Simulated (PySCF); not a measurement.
## Correlation energy of Lr⁶⁷⁺ (lawrencium, charge +67)

Starting occupation: [Kr]. Computed with PySCF 2.14 in an uncontracted even-tempered set (17 s from 5.7 bohr⁻², ratio 2.6; 16 p from 7.4 bohr⁻², ratio 2.6; 11 d from 7.4 bohr⁻², ratio 2.6; 5 f from 7.5 bohr⁻², ratio 2.8), with X2C-1e with screened-nucleus spin-orbit coupling, Gaussian nucleus. Frozen: [Ar] 3d10; 8 electrons correlated; the 110 highest virtual spinors left out.

MP2 pair energies summed by pair of shells (mhartree):

| pair | energy | share (%) |
| --- | --- | --- |
| 4p3/2-4p3/2 | -144.32 | 43.3 |
| 4p1/2-4p3/2 | -103.66 | 31.1 |
| 4p3/2-4s1/2 | -32.42 | 9.7 |
| 4p1/2-4p1/2 | -25.28 | 7.6 |
| 4p1/2-4s1/2 | -16.51 | 5.0 |
| 4s1/2-4s1/2 | -11.12 | 3.3 |

Total MP2 correlation energy: -333.31 mhartree.

The virtual space was cut to 74 spinors, which keep -328.69 of the -333.31 mhartree of MP2 correlation.

```json
{"level": "CCSD", "correlation energy (mhartree)": "-345.15"}
{"level": "(T)", "correlation energy (mhartree)": "-1.14"}
{"level": "CCSD(T)", "correlation energy (mhartree)": "-346.29"}
```

Diagnostics: T1 = 6.9e-05, largest double amplitude 0.026.

Cost of the coupled-cluster step: 46 s of wall time on 1 thread of Intel(R) Xeon(R) Platinum 8488C (shared host), for 8 occupied and 74 virtual spinors.

At this charge the one-electron X2C treatment keeps the bare 1/r₁₂, with no two-electron picture change or Breit term. The effect here is smaller than on the frozen 1s shell.
